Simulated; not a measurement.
`[BH2][AlH][CH2][SiH3]` + NH₃ → `NC[SiH3]` + `[BH2][AlH2]`  (substitution at a C–Al bond)

Calculated with an electronic-structure code (gas phase, PBE0-D4/def2-TZVP geometries, no zero-point term in ΔE). CCSD(T)/CBS is the MP2 limit (def2-TZVPP, def2-QZVPP) plus CCSD(T) − MP2 in def2-TZVPP, frozen cores. This one scheme is used for every species. Functionals use def2-TZVPP. HSE06 is defined as in plane-wave codes. One conformer a species, not always the lowest.

`[BH2][AlH][CH2][SiH3]`:

Cartesian coordinates in Å:
```
B -1.989 0.056 -1.775
Al 0.049 0.367 -1.285
C 0.613 0.803 0.540
Si 0.933 -0.705 1.589
H -2.519 -1.019 -1.699
H -2.714 0.934 -2.155
H 1.185 0.224 -2.397
H -0.152 1.403 1.045
H 1.536 1.392 0.500
H 1.943 -1.589 0.940
H -0.318 -1.499 1.745
H 1.433 -0.368 2.951
```

NH₃:

Cartesian coordinates in Å:
```
N 0.014 0.038 -0.279
H -0.867 0.361 0.101
H 0.105 -0.939 -0.029
H 0.748 0.539 0.207
```

`NC[SiH3]`:

```xyz
10

N     0.763    0.510    1.204
C    -0.386   -0.137    0.582
Si   -0.246   -0.043   -1.294
H     1.622    0.031    0.961
H     0.691    0.497    2.213
H    -1.293    0.410    0.863
H    -0.552   -1.183    0.884
H     1.055   -0.630   -1.722
H    -0.308    1.365   -1.763
H    -1.346   -0.821   -1.927
```

`[BH2][AlH2]`:

Cartesian coordinates in Å:
```
B -0.693 0.124 -0.863
Al 0.622 -0.112 0.776
H -1.663 0.830 -0.824
H -0.533 -0.437 -1.913
H 1.879 0.850 0.965
H 0.386 -1.256 1.859
```

```csv
level,ΔE (eV)
BLYP-D4,1.07
HSE06-D4,1.13
BHLYP,1.05
MP2/def2-SVP,1.02
```

Q: What does CCSD(T)/CBS give? (Best estimate.)

A: The calculation gave: +1.17 eV. The listed levels differ from it by -0.10, -0.04, -0.12, -0.15 eV.

Largest T1 diagnostic among the species: 0.011.

At CCSD(T), def2-SVP lies −0.23 eV from the extrapolated value and def2-TZVPP −0.03 eV. Leaving LDA and LC-ωPBE aside and taking each functional with its dispersion term where it has one, the values, not all of them listed here, spread over 0.12 eV, from CAM-B3LYP-D4 to r2SCAN-D4.

CCSD(T)/CBS has its own doubt, a few kJ/mol and more with outer-core shells, so smaller differences from it don't rank the levels.

Wall-clock times of runs on species here (4 to 12 atoms): CCSD(T)/def2-SVP single point (4 runs), 0.3 to 3.8 s each; PBE0-D4/def2-TZVPP single point (4 runs), 0.46 to 4.3 s each; CAM-B3LYP-D4/def2-TZVPP single point (4 runs), 0.56 to 5.5 s each; PBE0-D4/def2-TZVP relaxation (4 runs), 2.4 to 26 s each; MP2/def2-QZVPP single point (2 runs), 14 to 33 s each; CCSD(T)/def2-QZVPP single point (2 runs), 10 s to 3.7 min each. They ran on 2 threads of various AMD EPYC, Arm Neoverse and Intel Xeon processors. The hosts were shared, so the times are rough. The program was a development build.
